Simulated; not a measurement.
All values below come from frozen-core CCSD(T)/cc-pVTZ // PBE0-D3(BJ)/def2-TZVP.

Input:
```yaml
crystal:
  periodic: [false, false, false]
  atoms:
    - { symbol: O, position_ang: [-1.451461, -0.082223, 0.886006] }
    - { symbol: C, position_ang: [-0.624412, 0.612936, -0.012034] }
    - { symbol: C, position_ang: [0.412615, -0.300821, -0.623232] }
    - { symbol: O, position_ang: [1.189909, -0.926034, 0.384794] }
    - { symbol: H, position_ang: [-0.872426, -0.664119, 1.391312] }
    - { symbol: H, position_ang: [-1.263592, 1.03241, -0.794023] }
    - { symbol: H, position_ang: [-0.11979, 1.456255, 0.488745] }
    - { symbol: H, position_ang: [-0.082039, -1.11296, -1.160632] }
    - { symbol: H, position_ang: [1.041121, 0.250159, -1.334583] }
    - { symbol: H, position_ang: [1.770074, -0.265607, 0.773647] }
basis:
  gaussian: { orbitals: cc-pVTZ }
correlation:
  method: ccsd_t
```

Output:

```
Functional definition: HF
1182 factors; integrals over basis functions are off by at most 7.4e-4 eV
mean field evaluation 1: about -6228.6407 eV, gradient 4.0e1 eV
mean field evaluation 2: about -6228.8448 eV, gradient 4.0e1 eV
mean field evaluation 4: about -6232.0735 eV, gradient 3.9e0 eV
mean field evaluation 8: about -6232.1180 eV, gradient 2.1e-1 eV
mean field evaluation 16: about -6228.6401 eV, gradient 4.0e1 eV
mean field -6232.11812633 eV, -229.0261168614 hartree, gradient 1.8e-6 eV, S^2 0.000000; 0 other end points of the search recorded, 0 dependent functions left out
4 core orbitals not correlated
reference -6232.11812633 eV, -229.0261168614 hartree; 13, 13 occupied and 187, 187 virtual orbitals, 1182 factors
second order -22.70517612 eV of doubles, -0.00000000 eV of singles
cycle   1  -22.83930807 eV  change   -1.3e-1 eV  update   8.7e-2
cycle   2  -23.33407706 eV  change   -4.9e-1 eV  update   2.4e-2
cycle   3  -23.43377821 eV  change   -1.0e-1 eV  update   1.1e-2
cycle   4  -23.42442579 eV  change    9.4e-3 eV  update   2.3e-3
cycle   5  -23.42485704 eV  change   -4.3e-4 eV  update   1.1e-3
cycle   6  -23.42559301 eV  change   -7.4e-4 eV  update   3.5e-4
cycle   7  -23.42541877 eV  change    1.7e-4 eV  update   1.5e-4
cycle   8  -23.42535816 eV  change    6.1e-5 eV  update   4.8e-5
cycle   9  -23.42536543 eV  change   -7.3e-6 eV  update   1.8e-5
perturbative correction -0.85312108 eV, -0.0313516213 hartree
Total energy: -6256.39661284 eV, -229.9183347840 hartree
```

Cost: about 2.2 core-minutes (a rough figure).
